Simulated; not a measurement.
Two structures of C₂H₉AlS, closed shell, reached by relaxing down either side of one saddle point (PBE0-D4/def2-TZVP). Energies are electronic, without zero-point energy. Basis: def2-TZVPP and def2-QZVPP; cores frozen in the correlated methods. Extrapolation: Hartree–Fock as exp(−7.88 √X), correlation as X^−2.97. First:

Al1  (0.406, -0.338, -0.258)
H2  (1.890, -0.265, -0.866)
C3  (0.183, -1.115, 1.538)
C4  (-1.108, -0.335, -1.517)
H5  (0.735, 2.648, -0.718)
S6  (0.266, 2.145, 0.436)
H7  (0.982, -0.831, 2.229)
H8  (-0.772, -0.842, 1.999)
H9  (0.200, -2.210, 1.478)
H10  (-1.241, -1.335, -1.946)
H11  (-2.055, -0.071, -1.036)
H12  (-0.960, 0.346, -2.361)
H13  (1.473, 2.203, 1.024)
(Å)

Second:

Al1  (-0.283, 0.331, 0.106)
H2  (1.928, -0.255, -1.095)
C3  (0.284, -0.879, 1.527)
C4  (-1.229, -0.210, -1.509)
H5  (1.966, 0.490, -1.006)
S6  (-0.060, 2.502, 0.405)
H7  (1.170, -0.516, 2.054)
H8  (-0.511, -0.988, 2.273)
H9  (0.504, -1.881, 1.146)
H10  (-0.856, -1.160, -1.903)
H11  (-2.295, -0.350, -1.298)
H12  (-1.155, 0.539, -2.302)
H13  (0.537, 2.377, 1.602)
(Å)

Task: Which bonds change from the first to the second?

Result: C₂H₇Al ([CH3][AlH][CH3]) + H₂S → C₂H₇AlS ([CH3][Al]([CH3])[SH]) + H₂; bonds formed: H2–H5; dative contacts that become bonds: Al1–S6; bonds broken: Al1–H2, H5–S6.

Task: Give the saddle point's structure and its height above each. (Judge from chemistry; the value comes from the calculation.)

Result: The calculation gives: 0.520 eV above the first and 1.219 eV above the second (CCSD(T) at an estimated basis limit (MP2 extrapolated from triple and quadruple zeta, plus CCSD(T) − MP2 in triple zeta)).
Al1  (0.148, -0.087, -0.186)
H2  (1.669, 0.263, -0.863)
C3  (0.289, -1.002, 1.532)
C4  (-1.199, -0.339, -1.575)
H5  (1.315, 1.371, -0.508)
S6  (0.315, 2.343, 0.174)
H7  (1.152, -0.663, 2.113)
H8  (-0.607, -0.833, 2.138)
H9  (0.391, -2.083, 1.399)
H10  (-1.151, -1.347, -1.998)
H11  (-2.207, -0.201, -1.170)
H12  (-1.074, 0.368, -2.401)
H13  (0.960, 2.211, 1.345)
(Å)

The T1 diagnostic stays at or below 0.011.

Exchanges of this kind with a chalcogen hydride build sulfide and selenide films.

Labels in which every atom is bracketed show which atoms are joined, not bond orders.

For scale, one of the runs: CCSD(T)/def2-TZVPP, 272 basis functions, launched by `dft run in.yaml --threads 4 --pin off --events-out ev --progress --plain --max-ram 9574MiB`. Time: 2.4 min of wall clock on 4 CPU threads of an Arm Neoverse V1; the host was shared. Peak host memory: 6.8 GiB.
